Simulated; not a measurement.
Starting geometry of a relaxation: TiHCl3, start shape: square pyramidal with the centre at the apex.

```xyz
5

Ti     0.1280     0.0000     0.8211
H      1.8492     0.0000     0.0185
Cl     0.1280     2.3611    -0.2799
Cl    -2.2331     0.0000    -0.2799
Cl     0.1280    -2.3611    -0.2799
```
Charge 0, spin multiplicity 1.

### Question
What does the optimisation end at, by PBE0/def2-TZVP, restricted as run?

### Answer
After 13 energy evaluations the energy has fallen by 118.6 kcal/mol and the intended bonds are there, in a shape that is four-coordinate with largest angles of 116° and 116°. The end point (C3v): minimum.

Final distances Ti1–H2 1.660 Å, Ti1–Cl3 2.163 Å, Ti1–Cl4 2.163 Å, Ti1–Cl5 2.163 Å; angles at Ti1 102, 102, 102, 116, 116, 116°.

Bonds are judged by distance (1.2 times the sum of covalent radii, 1.32 for bridging hydrogen, 1.5 where pieces are held stiffly; atoms across a flat four-ring of two O, N, S or halogen bridges, and doubly bridged s-block atoms, are not joined).

The first relaxation and Hessian took very roughly 100 core-seconds.
